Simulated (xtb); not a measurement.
C3H9O2Si, charge -1, singlet, geometry from GFN2-xTB (a state made from the parent by changing its charge); GFN0-xTB in xtb.

Here is a job for xtb.
```
$ xtb mol.xyz --gfn 0 --chrg -1 --opt --json

# file mol.xyz
15

C      2.25448555     0.05120584    -0.17381377
O      1.07759142    -0.59164621    -0.46347179
Si    -0.35498896     0.03193566     0.22413356
C     -0.94097293     1.34483251    -1.06799139
C     -1.51329180    -1.45706117    -0.10439502
O     -0.21804898     0.54407629     1.67102667
H      2.28590263     0.36571020     0.87544644
H      3.09944404    -0.62348737    -0.37033015
H      2.38479441     0.95363432    -0.79310480
H     -1.95318039     1.67516891    -0.84418045
H     -0.93425768     0.97435378    -2.09129606
H     -0.30174571     2.22585811    -1.03406564
H     -1.30463526    -2.26700491     0.58903886
H     -2.54351852    -1.14882038     0.05949363
H     -1.44062231    -1.85581587    -1.11210942
```

### Question
Predict the main parts of the log of this xtb run.

### Answer

```
   ID    Z sym.   atoms
    1    6 C      1, 4, 5
    2    8 O      2, 6
    3   14 Si     3
    4    1 H      7-15

           -------------------------------------------------
          |                Calculation Setup                |
           -------------------------------------------------

           -------------------------------------------------
          |                 G F N 0 - x T B                 |
           -------------------------------------------------

          ...................................................
          :                      SETUP                      :
          :.................................................:
          :  # basis functions                  48          :
          :  # atomic orbitals                  47          :
          :  # shells                           31          :
          :  # electrons                        38          :
          :  electronic temp.          300.0000000     K    :
          :  accuracy                    1.0000000          :
          :  -> integral cutoff          0.2500000E+02      :
          :  -> integral neglect         0.1000000E-07      :
          ...................................................

         :::::::::::::::::::::::::::::::::::::::::::::::::::::
         ::                     SUMMARY                     ::
         :::::::::::::::::::::::::::::::::::::::::::::::::::::
         :: total energy             -21.146825307987 Eh    ::
         :: gradient norm              0.065417511366 Eh/a0 ::
         :: HOMO-LUMO gap              6.141025728167 eV    ::
         ::.................................................::
         :: H0 energy                -20.053636125685 Eh    ::
         :: repulsion energy           0.234575641541 Eh    ::
         :: electrostat energy        -1.311265602185 Eh    ::
         :: -> Gsolv                   0.000000000000 Eh    ::
         ::    -> Gsasa                0.000000000000 Eh    ::
         ::    -> Gshift               0.000000000000 Eh    ::
         :: dispersion energy         -0.004978909529 Eh    ::
         :: short-range corr.         -0.011520312129 Eh    ::
         :: add. restraining           0.000000000000 Eh    ::
         :: total charge              -1.000000000000 e     ::
         :::::::::::::::::::::::::::::::::::::::::::::::::::::

      -----------------------------------------------------------
     |                   =====================                   |
[...]
 * total energy  :   -21.1521626 Eh     change       -0.6619605E-04 Eh
 * total energy  :   -21.1521883 Eh     change       -0.2567803E-04 Eh
 * total energy  :   -21.1522078 Eh     change       -0.1951996E-04 Eh
 * total energy  :   -21.1522335 Eh     change       -0.2567988E-04 Eh
 * total energy  :   -21.1522621 Eh     change       -0.2859448E-04 Eh
 * total energy  :   -21.1522842 Eh     change       -0.2218839E-04 Eh
 * total energy  :   -21.1522999 Eh     change       -0.1570147E-04 Eh
 * total energy  :   -21.1523123 Eh     change       -0.1236555E-04 Eh
 * total energy  :   -21.1523212 Eh     change       -0.8884865E-05 Eh
 * total energy  :   -21.1523302 Eh     change       -0.9043886E-05 Eh
 * total energy  :   -21.1523353 Eh     change       -0.5025646E-05 Eh
 * total energy  :   -21.1523373 Eh     change       -0.2018025E-05 Eh
   *** GEOMETRY OPTIMIZATION CONVERGED AFTER 17 ITERATIONS ***
         :: total energy             -21.152337282419 Eh    ::
[...]
     8   1 H        0.924    -0.018     3.395     2.882
     9   1 H        0.924    -0.016     3.356     2.865
    10   1 H        0.924     0.109     1.708     2.044
    11   1 H        0.924     0.103     1.756     2.073
    12   1 H        0.924     0.122     1.595     1.975
    13   1 H        0.924     0.125     1.577     1.964
    14   1 H        0.924     0.102     1.767     2.079
    15   1 H        0.924     0.104     1.751     2.069

 Mol. C6AA /au·bohr⁶  :       2729.143377
 Mol. C8AA /au·bohr⁸  :      79520.457581
 Mol. α(0) /au        :         82.184076

Wiberg/Mayer (AO) data.
largest (>0.10) Wiberg bond orders for each atom

 ---------------------------------------------------------------------------
     #   Z sym  total        # sym  WBO       # sym  WBO       # sym  WBO
 ---------------------------------------------------------------------------
     1   6 C    3.949 --     2 O    0.989     8 H    0.979     9 H    0.979
                             7 H    0.977
     2   8 O    2.135 --     3 Si   1.020     1 C    0.989
     3  14 Si   4.420 --     6 O    1.373     2 O    1.020     5 C    0.937
                             4 C    0.935
     4   6 C    3.893 --    11 H    0.966    10 H    0.965    12 H    0.962
                             3 Si   0.935
     5   6 C    3.893 --    15 H    0.965    14 H    0.962    13 H    0.961
                             3 Si   0.937
     6   8 O    1.468 --     3 Si   1.373
     7   1 H    0.993 --     1 C    0.977
     8   1 H    1.005 --     1 C    0.979
     9   1 H    0.992 --     1 C    0.979
    10   1 H    0.984 --     4 C    0.965
    11   1 H    0.984 --     4 C    0.966
    12   1 H    0.984 --     4 C    0.962
    13   1 H    0.984 --     5 C    0.961
    14   1 H    0.984 --     5 C    0.962
    15   1 H    0.984 --     5 C    0.965
 ---------------------------------------------------------------------------

Topologies differ in total number of bonds
Writing topology from bond orders to xtbtopo.mol

 dipole moment from electron density (au)
     X       Y       Z
   0.9209  -0.4964  -2.8640  total (Debye):    7.750

optimized geometry written to: xtbopt.xyz

           -------------------------------------------------
          | TOTAL ENERGY              -21.152337282419 Eh   |
          | GRADIENT NORM               0.000469484388 Eh/α |
          | HOMO-LUMO GAP               6.586119087386 eV   |
           -------------------------------------------------
```
